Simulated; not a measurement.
Values are calculated unless marked as measured or tabulated.
All-electron atom: Lu2+ in [Xe] 4f14 6p1 (not the ground configuration). Code: a radial shooting solver on a logarithmic mesh with Libxc functionals. Model: Dirac Kohn-Sham, LDA (Slater exchange, VWN5 correlation), spin-unpolarised, spherical densities, point nucleus; open shells fill j = l - 1/2 first.

Radial electron density D(r) = 4 pi r^2 rho(r):

| r (bohr) | D(r) (e/bohr) |
|---|---|
| 0.00112 | 7.802 |
| 0.001531 | 12.55 |
| 0.002074 | 19.53 |
| 0.002834 | 29.89 |
| 0.003872 | 43.98 |
| 0.005247 | 60.87 |
| 0.007168 | 79.22 |
| 0.009793 | 93.96 |
| 0.01327 | 99.54 |
| 0.01813 | 94.77 |
| 0.02477 | 88.11 |
| 0.03357 | 95.02 |
| 0.04586 | 117.5 |
| 0.06266 | 127.9 |
| 0.08492 | 109.4 |
| 0.116 | 99.80 |
| 0.1585 | 116.0 |
| 0.2148 | 95.75 |
| 0.2934 | 58.46 |
| 0.4009 | 65.57 |
| 0.5433 | 59.26 |
| 0.7422 | 31.05 |
| 1.014 | 16.82 |
| 1.374 | 9.540 |
| 1.877 | 3.296 |
| 2.565 | 0.8139 |
| 3.476 | 0.4053 |
| 4.749 | 0.1719 |
| 6.488 | 0.02487 |
| 8.793 | 0.0009419 |

D(r) has 4 maxima, at r = 0.0133, 0.0592, 0.165, 0.445 bohr, and minima at 0.0258, 0.108, 0.315 bohr, inside which lie 2.02, 11.16, 29.77 electrons.

Timing: the run behind this took 0.19 s of wall time on one thread (processor not recorded).
